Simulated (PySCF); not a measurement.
Compound: C₅H₁₁NSi₂.
SMILES with atom numbers: `[SiH3:1][CH2:2][c:3]1[cH:4][cH:5][n:6]([SiH3:7])[cH:8]1`

Probes without a nucleus sit at each ring's centroid and 1 Å off its mean plane on both sides; NICS is minus the shielding there, NICSzz its component along the normal. Level: GIAO PBE0/pcSseg-1 (PySCF, non-relativistic, gas phase) on the PBE0-D3(BJ)/def2-SVP geometry, one conformer.

Ring bond lengths (Å), with Mayer bond orders in brackets: C3–C4 1.431 (1.33), C4–C5 1.373 (1.55), C5–N6 1.379 (1.11), N6–C8 1.382 (1.08), C8–C3 1.378 (1.54).

What do the NICS probes read (ppm)?

```tsv
ring	type	NICS(0)	NICS(1), two faces	NICS(1)zz, two faces	rms pucker (Å)	centre to ring atoms, mean (Å)
C3–C4–C5–N6–C8	5-membered ring with N; formal bonds all aromatic	-12.6	-10.5 / -10.7	-26.7 / -28.0	0.00	1.18
```

What do they say, and how far can they be read as aromaticity?

- C3–C4–C5–N6–C8: mean NICS(1)zz -27.3 ppm, shielded, aromatic by this magnetic criterion (flat ring, no four-coordinate atom).

How equal are the bonds by HOMA? HOMA = 1 − mean of α(R − Ropt)² over the ring bonds, with Krygowski's 1993 parameters (CC: Ropt 1.388 Å, α 257.7 Å⁻²; CN: Ropt 1.334 Å, α 93.52 Å⁻²).

- C3–C4–C5–N6–C8: HOMA 0.81; the largest term is that of C3–C4, α(R − Ropt)² = 0.47. The geometric and the magnetic index point the same way.

How shielded are the nuclei of the rings and their hydrogens (means over atoms taken as equivalent)?

| atoms | environment | σ isotropic (ppm) | principal values of the symmetric part, first atom (ppm) |
| --- | --- | --- | --- |
| C3 | substituted aromatic carbon | 54.2 | -20.6, 34.3, 148.9 |
| C4 | aromatic CH carbon | 65.3 | -15.6, 60.9, 150.5 |
| C5 | aromatic CH next to a ring nitrogen | 54.4 | -25.0, 60.3, 128.1 |
| N6 | pyrrole-type nitrogen | 103.0 | 15.4, 91.4, 202.1 |
| C8 | aromatic CH next to a ring nitrogen | 59.4 | -16.4, 72.1, 122.5 |
| H on C4 | aromatic hydrogen | 24.89 | 22.3, 25.3, 27.1 |
| H on C5 | aromatic hydrogen | 24.65 | 21.1, 26.1, 26.8 |
| H on C8 | aromatic hydrogen | 24.80 | 21.0, 25.3, 28.1 |

How do the values depend on the level or the medium?

| level | NICS(0), C3–C4–C5–N6–C8 | mean NICS(1)zz, C3–C4–C5–N6–C8 |
| --- | --- | --- |
| PBE0/pcSseg-1, gas | -12.6 | -27.3 |
| PBE0/pcSseg-1, IEF-PCM benzene | -12.5 | -27.4 |
| PBE0/pcSseg-1, IEF-PCM methanol | -12.3 | -27.6 |

The geometry is the same throughout; the continuum's cavity takes Bondi-type radii × 1.2.

Hardware: one thread, Arm Neoverse N1 (aarch64), no GPU, on a shared host. Cost: 73 s, 0.88 GiB resident at most. This is the whole shielding run at PBE0/pcSseg-1, SCF included.

The values belong to the conformer `[SiH3:1][CH2:2][c:3]1[cH:4][cH:5][n:6]([SiH3:7])[cH:8]1`: Si1–C2–C3–C4 -75°.
